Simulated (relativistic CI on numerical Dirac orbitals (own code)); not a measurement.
Electric-dipole transitions in U⁷⁺

These numbers are calculated, not measured: Dirac-Coulomb-Breit CI, KLI orbitals optimised for each configuration, QED by a radiative potential, unscaled Slater integrals (own radial code, finite nucleus).

CI space (outside the closed core [Xe] 4f14): 5d10.6s2.6p5, 5d10.6s2.6p4.5f, 5d10.6s.6p6, 5d10.6s2.6p4.6d, 5d10.6s2.6p3.5f.6d, 5d10.6s2.6p4.6f, 5d10.6s.6p5.6d, 5d10.6s2.6p4.7s, 5d10.6s2.6p3.5f.7s, 5d10.6s.6p5.5f, 5d10.6s.6p4.5f2, 5d10.6s2.6p4.6g, 5d10.6s2.6p4.7p, 5d10.6s.6p5.6f, 5d10.6p6.5f, 5d9.6s2.6p5.5f, 5d10.6s2.6p3.5f.5g, 5d10.6s2.6p4.7d, 5d10.6s.6p5.6g, 5d10.6p6.6d, 5d10.6s2.6p4.8s, 5d10.6s2.6p4.5g, 5d10.6s2.6p3.6d.6f, 5d10.6s.6p5.7s, 5d10.6s.6p4.6d2, 5d10.6s2.6p3.6d2, 5d10.6s2.6p2.5f.6d2, 5d10.6s2.6p2.6d3, 5d10.6s2.6p2.6d2.6f, 5d10.6s.6p3.6d3, 5d10.6s2.6p2.6d2.7s, 5d10.6p5.5f2, 5d10.6p4.5f3, 5d10.6p4.5f2.6d, 5d10.6p4.5f2.6f, 5d10.6p4.5f2.7s, 5d10.6s2.6p3.7s2, 5d10.6s2.6p2.5f.7s2, 5d10.6s2.6p2.6d.7s2, 5d10.6s2.6p2.6f.7s2, 5d10.6s.6p3.6d.7s2. Double excitations out of closed p, d and f shells are left out; levels of such configurations are missing from the list, as are those of other unlisted configurations, and high levels can miss mixing partners. These lack a partner that the ground configuration has and come out too high: 5d10.6s.6p5.5f, 5d10.6s2.6p4.6g, 5d10.6s2.6p4.7p, 5d10.6s.6p5.6f, 5d9.6s2.6p5.5f.

```tsv
λ vac (nm)	Lower	Upper	A (s⁻¹)	log gf	S velocity/length
28.727	5d10.6s2.6p4.5f 4F°_5/2 [3]	5d10.6s2.6p3.5f.6d 4F_3/2 [319]	5.53e+10	0.44	0.81
28.797	5d10.6s2.6p4.5f 4F°_7/2 [4]	5d10.6s2.6p3.5f.6d 4D_5/2 [326]	3.52e+10	0.42	0.79
28.879	5d10.6s2.6p4.5f 2F°_5/2 [10]	5d10.6s2.6p3.5f.6d 2D_3/2 [395]	6.83e+10	0.53	0.81
28.927	5d10.6s2.6p4.5f 2G°_9/2 [7]	5d10.6s2.6p3.5f.6d 2F_7/2 [354]	2.95e+10	0.47	0.79
28.931	5d10.6s2.6p4.5f 4G°_9/2 [6]	5d10.6s2.6p3.5f.6d 4D_7/2 [337]	2.57e+10	0.41	0.83
28.965	5d10.6s2.6p4.5f 4F°_5/2 [3]	5d10.6s2.6p3.5f.6d 2G_7/2 [303]	4.83e+10	0.69	0.79
29.004	5d10.6s2.6p4.5f 4G°_9/2 [6]	5d10.6s2.6p3.5f.6d 2F_7/2 [333]	2.71e+10	0.44	0.84
29.062	5d10.6s2.6p4.5f 2F°_5/2 [10]	5d10.6s2.6p3.5f.6d 2F_5/2 [384]	4.15e+10	0.50	0.82
29.071	5d10.6s2.6p4.5f 4F°_7/2 [4]	5d10.6s2.6p3.5f.6d 2D_5/2 [313]	2.29e+10	0.24	0.83
29.081	5d10.6s2.6p4.5f 2D°_3/2 [5]	5d10.6s2.6p3.5f.6d 2F_5/2 [320]	4.95e+10	0.58	0.80
29.136	5d10.6s2.6p4.5f 4G°_11/2 [8]	5d10.6s2.6p3.5f.6d 4F_9/2 [352]	3.71e+10	0.67	0.86
29.146	5d10.6s2.6p4.5f 4G°_9/2 [6]	5d10.6s2.6p3.5f.6d 2F_7/2 [329]	2.87e+10	0.47	0.85
29.157	5d10.6s2.6p4.5f 4F°_7/2 [4]	5d10.6s2.6p3.5f.6d 4F_7/2 [306]	5.74e+10	0.77	0.83
29.177	5d10.6s2.6p4.5f 4F°_7/2 [4]	5d10.6s2.6p3.5f.6d 4F_5/2 [304]	2.81e+10	0.33	0.86
29.180	5d10.6s2.6p4.5f 4G°_11/2 [8]	5d10.6s2.6p3.5f.6d 4G_11/2 [351]	6.31e+10	0.99	0.81
29.222	5d10.6s2.6p4.5f 4G°_9/2 [6]	5d10.6s2.6p3.5f.6d 4F_9/2 [325]	3.23e+10	0.62	0.84
29.268	5d10.6s2.6p4.5f 2G°_9/2 [7]	5d10.6s.6p4.5f2 6D_9/2 [339]	2.20e+10	0.45	0.83
29.284	5d10.6s2.6p4.5f 4F°_5/2 [3]	5d10.6s2.6p3.5f.6d 2F_7/2 [288]	1.68e+10	0.24	0.82
29.313	5d10.6s2.6p4.5f 4G°_9/2 [6]	5d10.6s2.6p3.5f.6d 2H_9/2 [323]	6.11e+10	0.90	0.82
29.334	5d10.6s2.6p4.5f 4F°_7/2 [4]	5d10.6s2.6p3.5f.6d 2H_9/2 [296]	6.28e+10	0.91	0.80
29.348	5d10.6s2.6p4.5f 2G°_9/2 [7]	5d10.6s2.6p3.5f.6d 4F_9/2 [335]	4.37e+10	0.75	0.84
29.379	5d10.6s2.6p4.5f 2F°_7/2 [12]	5d10.6s2.6p3.5f.6d 2F_7/2 [390]	3.25e+10	0.53	0.82
29.410	5d10.6s2.6p4.5f 4F°_5/2 [3]	5d10.6s2.6p3.5f.6d 2F_5/2 [282]	3.77e+10	0.47	0.84
29.414	5d10.6s2.6p4.5f 4G°_9/2 [6]	5d10.6s2.6p3.5f.6d 2H_11/2 [316]	1.58e+10	0.39	0.79
29.456	5d10.6s2.6p4.5f 4F°_7/2 [4]	5d10.6s2.6p3.5f.6d 2G_9/2 [291]	1.60e+10	0.32	0.77
29.515	5d10.6s2.6p4.5f 4G°_11/2 [8]	5d10.6s.6p4.5f2 4G_11/2 [336]	2.13e+10	0.52	0.89
29.561	5d10.6s2.6p4.5f 2G°_9/2 [7]	5d10.6s2.6p3.5f.6d 2H_11/2 [328]	5.17e+10	0.91	0.77
29.562	5d10.6s2.6p4.5f 4G°_11/2 [8]	5d10.6s2.6p3.5f.6d 2I_13/2 [332]	3.70e+10	0.83	0.81
29.591	5d10.6s2.6p4.5f 4G°_9/2 [6]	5d10.6s2.6p3.5f.6d 4H_11/2 [305]	3.87e+10	0.79	0.81
29.638	5d10.6s2.6p5 2P°_3/2 [1]	5d10.6s2.6p4.6d 2S_1/2 [108]	9.07e+10	0.38	0.75
29.854	5d10.6s2.6p5 2P°_3/2 [1]	5d10.6s2.6p3.5f.6d 2F_5/2 [106]	2.11e+10	0.23	0.76
29.963	5d10.6s2.6p4.5f 4G°_11/2 [8]	5d10.6s2.6p3.5f.6d 4H_13/2 [317]	2.91e+10	0.74	0.78
29.980	5d10.6s2.6p5 2P°_3/2 [1]	5d10.6s2.6p4.6d 2P_3/2 [104]	4.98e+10	0.43	0.72
30.000	5d10.6s2.6p4.5f 4G°_9/2 [6]	5d10.6s2.6p3.5f.6d 4G_11/2 [285]	1.45e+10	0.37	0.75
30.029	5d10.6s2.6p5 2P°_3/2 [1]	5d10.6s2.6p4.6d 2D_5/2 [103]	4.52e+10	0.56	0.74
37.942	5d10.6s2.6p4.5f 2H°_9/2 [19]	5d10.6s2.6p3.5f.6d 2I_11/2 [398]	2.90e+10	0.88	0.70
38.610	5d10.6s2.6p4.5f 2G°_9/2 [7]	5d10.6s2.6p3.5f.6d 2G_9/2 [132]	1.28e+10	0.46	0.67
38.846	5d10.6s2.6p4.5f 4G°_11/2 [8]	5d10.6s2.6p3.5f.6d 4H_13/2 [133]	2.59e+10	0.91	0.72
38.902	5d10.6s2.6p4.5f 4F°_5/2 [3]	5d10.6s2.6p3.5f.6d 2G_7/2 [114]	1.55e+10	0.45	0.70
39.080	5d10.6s2.6p4.5f 4G°_9/2 [6]	5d10.6s2.6p3.5f.6d 2I_11/2 [120]	1.67e+10	0.66	0.70
39.107	5d10.6s2.6p4.5f 4F°_7/2 [4]	5d10.6s2.6p3.5f.6d 4F_9/2 [116]	1.46e+10	0.53	0.75
39.455	5d10.6s2.6p5 2P°_3/2 [1]	5d10.6s2.6p4.6d 2D_5/2 [41]	2.71e+10	0.58	0.69
39.487	5d10.6s2.6p4.5f 2G°_9/2 [7]	5d10.6s2.6p3.5f.6d 4G_11/2 [124]	9.56e+09	0.43	0.71
39.809	5d10.6s2.6p4.5f 4G°_11/2 [8]	5d10.6s2.6p3.5f.6d 4G_11/2 [124]	8.44e+09	0.38	0.78
40.330	5d10.6s2.6p5 2P°_3/2 [1]	5d10.6s2.6p4.6d 2D_3/2 [40]	1.64e+10	0.20	0.63
```

Terms are leading LS components. Brackets give the number of a level in order of energy, since labels repeat. The list gives strong lines, with weight on those to low levels, among the lowest 400 of 10516 levels, so that lines to higher ones, which can be the strongest, are missing. Levels whose partners in the same complex of configurations lie outside the list can be far off, and so can their lines. Rates are taken at the computed energies, electric ones in the length gauge. A velocity-to-length ratio far from 1 marks an uncertain rate.

At this charge configurations can still be misplaced by up to about 7 % of their energy. Levels and lines within the n = 5 or 6 shells can be off by up to 10 % or somewhat more, and those that change n by about 2 %, since core polarisation is missing. Levels that differ in their count of f electrons can be misplaced by several ten thousand cm⁻¹, since the correlation energy of f electrons is missing or only estimated; rates across such gaps can be off by orders of magnitude.

LS names give the leading component of a level, which can be under half, so a name can repeat, a term be missing and a line seem to break the LS rules.

Cost: the calculation behind this needed 20 s of wall time on one thread of Arm Neoverse V1. The host was shared with other jobs, which can slow a run.
